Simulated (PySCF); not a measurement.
Structure problem from calculated spectra and properties.

Formula: C9H3N3.

| Quantity | Value |
| --- | --- |
| Rotational structure | rotational constants A, B, C: 1.930, 0.641, 0.481 GHz [GFN2-xTB] |
| 13C NMR | chemical shifts (computed TMS as zero) by class: 145.6 (1 C), 142.4 (1 C), 141.2 (1 C), 125.2 (1 C), 123.6 (1 C), 122.0 (1 C), 121.7 (1 C), 120.5 (1 C), 120.0 (1 C) ppm [GIAO PBE0/pcSseg-1] |
| Dipole | 3.84 D [PBE0/pcSseg-1] |
| 1H NMR | chemical shifts (computed TMS as zero) by class: 8.29 (1 H), 8.13 (1 H), 8.12 (1 H) ppm [GIAO PBE0/pcSseg-1] |
| NMR, other nuclei | isotropic shieldings of nuclei other than C and H, by class: -72 (1 N), -69 (1 N), -62 (1 N) ppm [GIAO PBE0/pcSseg-1] |

Electronic properties: PySCF, gas phase, density fitting. Levels stand in brackets. Isolated species at its GFN2-xTB geometry, gas phase. NMR classes are plain means over equivalent atoms (diastereotopic ones count apart unless rotation or inversion swaps them), as if these changed places fast.

**Question.** What is the compound? Reason from the data.

**Answer.** Numbering: `[N:1]#[C:2][c:3]1[cH:4][cH:5][c:6]([C:7]#[N:8])[c:9]([C:10]#[N:11])[cH:12]1`. Its formula, C9H3N3, gives 10 degrees of unsaturation: 1 ring and 9 π bonds in the structure found (Kekulé form). 9 carbons fall into 9 classes; from least to most shielded: aromatic CH carbon [C12] (145.6 ppm), aromatic CH carbon [C4] (142.4 ppm), aromatic CH carbon [C5] (141.2 ppm), substituted aromatic carbon [C6] (125.2 ppm), substituted aromatic carbon [C9] (123.6 ppm), nitrile carbon [C2] (122.0 ppm), substituted aromatic carbon [C3] (121.7 ppm), nitrile carbon [C7] (120.5 ppm), nitrile carbon [C10] (120.0 ppm). Hydrogen classes from least to most shielded: 1 H on an aromatic CH carbon, C12 (8.29 ppm), 1 H on an aromatic CH carbon, C4 (8.13 ppm), 1 H on an aromatic CH carbon, C5 (8.12 ppm). The other shieldings belong to: -72 ppm, nitrile nitrogen [N8]; -69 ppm, nitrile nitrogen [N11]; -62 ppm, nitrile nitrogen [N1]. The optimised geometry has point group Cs and is an asymmetric top. Structure: 1,2,4-tricyanobenzene (`N#Cc1ccc(C#N)c(C#N)c1`). Computed isomers that give other values at the same levels: `N#Cc1cccc(C#N)c1C#N` (13C chemical shifts (computed TMS as zero) by class: 143.2 (2 C), 137.7 (1 C), 126.7 (1 C), 124.0 (2 C), 120.3 (2 C), 118.7 (1 C) ppm). The assignments are read from this structure; whether some other isomer fits the data as well wasn't checked.

Of two timed runs behind this (PBE0/pcSseg-1 NMR shielding; inputs of 15 atoms), the shorter needed 42 s of wall time and the longer 44 s, on one thread (processor not recorded).
